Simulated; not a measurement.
One composition, many first guesses: [Li(OH)]+. Multiplicity 2 throughout.

Atoms are numbered as in this geometry, which each start damages in one way:

```xyz
3

Li    -0.8574    -0.7307    -0.7117
O      0.1212     0.1091     0.1011
H      0.7361     0.6216     0.6106
```
Charge +1, spin multiplicity 2.

Method: PBE-D3(BJ)/def2-TZVP, unrestricted.

```
                            start                                                                           first stationary point  final structure  point group  ΔE (kcal/mol)
-  ------------------------------  -----------------------------------------------------------------------------------------------  ---------------  -----------  -------------
A  all coordinates scaled by 0.88  first-order saddle (C∞v; mode on H; against the end: sorted bond angles differing by up to 30°)       same bonds           Cs            0.0
B   bond O2-H3 stretched by 1.4 A                                                                                          minimum       same bonds           Cs            0.0
C  bond Li1-O2 stretched by 0.9 A                                                                                          minimum       same bonds           Cs            0.0
D  all coordinates scaled by 1.25                                                                                          minimum       same bonds           Cs            0.0
```

A symmetric start tends to keep its symmetry and may stop on a saddle point; such points were followed down their imaginary modes. ΔE is the electronic energy of the final structure above the lowest one found. Bonds are judged by distance (1.2 times the sum of covalent radii, 1.32 for bridging hydrogen, 1.5 where pieces are held stiffly; atoms across a flat four-ring of two O, N, S or halogen bridges, and doubly bridged s-block atoms, are not joined). A few starts can't show that the lowest structure is among them.
A: Runs at its linear first point give bends that are not degenerate, as for one component of a Π or Δ state.
